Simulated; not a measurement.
Fl, 114 electrons, occupied as [Rn] 5f14 6d10 7s2 7p2 (a chosen configuration; the ground configuration is not known).

All-electron calculation, scalar-relativistic Kohn-Sham, LB94 model potential, spin-polarised, spherical densities, finite nucleus; open shells are filled with parallel spins first (spin-orbit coupling, left out, can overturn this in heavy ions); Fermi nuclear charge, rms radius 6.1 fm (estimated from 0.836 A^(1/3) + 0.57 fm). Program: a radial shooting solver on a logarithmic mesh with Libxc functionals.

Energy parts (hartree):
part                    energy
kinetic             66410.6174
electron-nucleus  -132379.4872
Hartree             17442.1245
(The LB94 potential has no energy functional, so no total or exchange-correlation energy is given.)

Orbitals (lengths in bohr, moments of r in powers of bohr; <r^-3> diverges for s and p1/2; r(max) is where P^2 peaks):
| orbital | occ. | eigenvalue (hartree) | r(max) | <r^4> | <r> | <r^-3> |
|---|---|---|---|---|---|---|
| 1s up | 1 | -7439.762 | 0.004998 | 5.498e-08 | 0.009451 | - |
| 1s down | 1 | -7439.762 | 0.004998 | 5.498e-08 | 0.009451 | - |
| 2s up | 1 | -1529.551 | 0.03302 | 6.596e-06 | 0.03972 | - |
| 2s down | 1 | -1529.550 | 0.03302 | 6.596e-06 | 0.03972 | - |
| 2p up | 3 | -1133.496 | 0.03104 | 8.362e-06 | 0.04053 | 127500 |
| 2p down | 3 | -1133.495 | 0.03104 | 8.362e-06 | 0.04053 | 127500 |
| 3s up | 1 | -412.1508 | 0.09605 | 0.0002364 | 0.1040 | - |
| 3s down | 1 | -412.1503 | 0.09605 | 0.0002364 | 0.1040 | - |
| 3p up | 3 | -306.8773 | 0.1053 | 0.0003627 | 0.1143 | 33800 |
| 3p down | 3 | -306.8769 | 0.1053 | 0.0003627 | 0.1143 | 33800 |
| 3d up | 5 | -245.3345 | 0.08753 | 0.0002952 | 0.1058 | 2881 |
| 3d down | 5 | -245.3341 | 0.08753 | 0.0002952 | 0.1058 | 2881 |
| 4s up | 1 | -119.0865 | 0.2133 | 0.004415 | 0.2221 | - |
| 4s down | 1 | -119.0860 | 0.2133 | 0.004415 | 0.2221 | - |
| 4p up | 3 | -85.15182 | 0.2407 | 0.007349 | 0.2509 | 9848 |
| 4p down | 3 | -85.15140 | 0.2407 | 0.007349 | 0.2509 | 9848 |
| 4d up | 5 | -61.78285 | 0.2437 | 0.008939 | 0.2592 | 795.0 |
| 4d down | 5 | -61.78249 | 0.2437 | 0.008939 | 0.2592 | 795.0 |
| 4f up | 7 | -40.40758 | 0.2049 | 0.008006 | 0.2453 | 187.0 |
| 4f down | 7 | -40.40721 | 0.2049 | 0.008006 | 0.2453 | 187.0 |
| 5s up | 1 | -31.62633 | 0.4229 | 0.06256 | 0.4357 | - |
| 5s down | 1 | -31.62543 | 0.4229 | 0.06256 | 0.4357 | - |
| 5p up | 3 | -20.21134 | 0.4885 | 0.1176 | 0.5081 | 2863 |
| 5p down | 3 | -20.21060 | 0.4885 | 0.1176 | 0.5081 | 2863 |
| 5d up | 5 | -11.66629 | 0.5372 | 0.1990 | 0.5720 | 204.2 |
| 5d down | 5 | -11.66588 | 0.5372 | 0.1990 | 0.5720 | 204.2 |
| 5f up | 7 | -3.89150 | 0.5887 | 0.4420 | 0.6707 | 36.05 |
| 5f down | 7 | -3.89112 | 0.5888 | 0.4422 | 0.6707 | 36.05 |
| 6s up | 1 | -6.27017 | 0.8300 | 1.019 | 0.8764 | - |
| 6s down | 1 | -6.26933 | 0.8299 | 1.019 | 0.8764 | - |
| 6p up | 3 | -3.07667 | 1.011 | 2.620 | 1.098 | 617.3 |
| 6p down | 3 | -3.07655 | 1.011 | 2.637 | 1.099 | 616.4 |
| 6d up | 5 | -0.82215 | 1.288 | 11.79 | 1.527 | 27.20 |
| 6d down | 5 | -0.83110 | 1.291 | 12.20 | 1.537 | 26.79 |
| 7s up | 1 | -0.75249 | 1.859 | 38.53 | 2.121 | - |
| 7s down | 1 | -0.77484 | 1.867 | 39.18 | 2.131 | - |
| 7p up | 2 | -0.26673 | 2.729 | 266.1 | 3.332 | 48.95 |
| 7p down | 0 | -0.29351 | 2.730 | 252.0 | 3.305 | 49.48 |

The highest occupied level is 7p up at -7.258 eV. The configuration is held as typed, so some empty levels lie below it. The spin density at the nucleus is 46.04 e/bohr^3 (1s -1.77, 2s 1.81, 3s 1.12, 4s 0.49, 5s -1.67, 6s -6.70, 7s 52.77). The density falls to 0.001 e/bohr^3 at r = 4.71 bohr.

Timing: the calculation behind this took 3 s of wall time on one thread (processor not recorded).
